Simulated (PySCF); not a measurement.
# Electronic absorption of C7H7F

C7H7F.
Bonds: C1–C2, C2–C3 (aromatic), C3–C4 (aromatic), C4–C5 (aromatic), C5–C6 (aromatic), C6–F7, C6–C8 (aromatic), C2–C8 (aromatic). Hydrogens: H9, H10, H11 on C1; H12 on C3; H13 on C4; H14 on C5; H15 on C8.

Level of theory: PySCF 2.14.0, density-fitted response routines, TDDFT CAM-B3LYP/def2-SVPD, vertical, gas phase, core orbitals frozen in the response. Isolated species at its GFN2-xTB geometry, gas phase.

```tsv
state	E (eV)	ν̃ (cm⁻¹)	f	main configurations (H = HOMO, L = LUMO)
S1	5.43	43810	0.011	H→L (63%), H-1→L+1 (32%)
S2	6.16	49650	0.010	H→L+1 (52%), H-1→L (43%)
S3	7.01	56550	0.0099	H→L+2 (85%)
S4	7.01	56580	0.470	H-1→L (52%), H→L+1 (43%)
S5	7.10	57270	0.709	H-1→L+1 (64%), H→L (32%)
S6	7.34	59160	0.0026	H-1→L+2 (86%)
S7	7.58	61110	0.0090	H→L+3 (45%), H→L+4 (34%), H→L+5 (10%)
S8	7.72	62290	0.015	H→L+4 (38%), H→L+3 (35%), H-1→L+3 (16%)
```

Triplets (Tamm–Dancoff): T1 4.13 eV, H→L+1 (48%), H-1→L (42%); T2 4.68 eV, H→L (87%), H-1→L+1 (9%); T3 4.84 eV, H-1→L (53%), H→L+1 (45%).

The lowest singlet lies at 5.43 eV (228 nm, ultraviolet) and is weak; its leading configuration is HOMO→LUMO (63%). The strongest level in the table is S5 at 7.10 eV (175 nm, f = 0.709). S3/S4 lie within about 0.01 eV of each other. Löwdin shares by element: HOMO carbon 72% or more (atoms not listed hold the other 28%); LUMO carbon 69% or more (atoms not listed hold the other 31%). The oscillator strengths of these states sum to 1.237; summed over the whole spectrum of an exact calculation they would give the number of electrons, 58 (Thomas–Reiche–Kuhn). Of the 8 states listed, 5 reach f = 0.01 and none stays under 0.0005. Weighted by f, the mean energy of these states is 7.06 eV. Singlets were solved by full linear response, triplets in the Tamm–Dancoff approximation.

On an Arm Neoverse V2 with one thread, shared host, this took 48 s.
